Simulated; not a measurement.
`CO[SiH2]C#N`. Charge 0, multiplicity 1.

```xyz
10

C    -1.429    0.256   -0.611
O    -0.776    0.272    0.644
Si    0.665   -0.420    0.935
C     1.940    0.321   -0.198
N     2.707    0.781   -0.924
H    -1.608   -0.769   -0.953
H    -2.388    0.760   -0.495
H    -0.840    0.785   -1.367
H     1.049   -0.112    2.325
H     0.679   -1.873    0.644
```

List the harmonic frequencies (cm⁻¹, unscaled) at PBE0-D4/def2-TZVP. (Estimate.)

Computed: 68, 92, 155, 217, 253, 402, 586, 659, 741, 792, 898, 945, 1154, 1183, 1216, 1483, 1494, 1499, 2246, 2295, 2333, 3029, 3097, 3140.

Is this a minimum?

Yes, all 24 modes are real.

Give the ideal-gas thermochemistry at 298.15 K and 1 bar (rigid rotor, harmonic oscillator; point group C1, symmetry number 1).

Zero-point energy 179.3 kJ/mol; H(298) − E = 200.1 kJ/mol; entropy 346.0 J/(mol·K), of which translation 164.6, rotation 111.0, vibration 70.4; G(298) − E = 97.0 kJ/mol. Modes under 100 cm⁻¹ are hindered rotations or soft bends, so the harmonic entropy is rough.

Wall-clock times of runs on this molecule (10 atoms): PBE0-D4/def2-TZVP relaxation, 39 s; PBE0-D4/def2-TZVP vibrational analysis, 3.2 min. They ran on 4 threads of Arm Neoverse N1. The hosts were shared, and the program was a development build.
